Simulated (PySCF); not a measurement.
Geometry:
```csv
atom,x (Å),y (Å),z (Å)
In1,0.542,0.944,-1.365
H2,-0.684,2.032,-1.848
H3,2.129,0.500,-1.818
N4,0.551,1.002,0.906
C5,0.989,1.829,1.675
S6,1.555,2.903,2.676
In7,-0.517,-0.957,1.366
H8,0.710,-2.043,1.850
H9,-2.102,-0.506,1.817
N10,-0.523,-1.014,-0.906
C11,-0.975,-1.846,-1.660
S12,-1.559,-2.928,-2.643
```

Geometry: PBE0-D3(BJ)/def2-SVP; GIAO absolute shieldings from PySCF 2.14.0 with density-fitted response routines, gas phase, scalar relativity only through the core potential, averaged over equivalent atoms.

At wB97X-D/pcSseg-1 (def2-TZVP on In) (236 basis functions, 70 s wall time on 1 thread of an Arm Neoverse V1, shared host):
```tsv
atoms	σ (ppm)
H2/H3/H8/H9	25.95
N4/N10	123.2
C5/C11	11.0
S6/S12	710.8
```

**Question.** What do these become at PBE0/pcSseg-1 (def2-TZVP on In)?

**Answer.** 
```
      atoms  σ at PBE0/pcSseg-1 (def2-TZVP on In)  change
H2/H3/H8/H9                                 25.74   -0.21
     N4/N10                                 121.0    -2.2
     C5/C11                                  16.0    +5.0
     S6/S12                                 708.8    -2.0
```

The largest change is at C5/C11 (carbon bonded to N, S). Cost: 236 basis functions, 63 s wall time on 1 thread of an Arm Neoverse V1, shared host.

In is described by an effective core potential, so it has no shielding of its own here; spin–orbit effects on the atoms bonded to it, which can be large, are absent, and the values of these neighbours are rough.
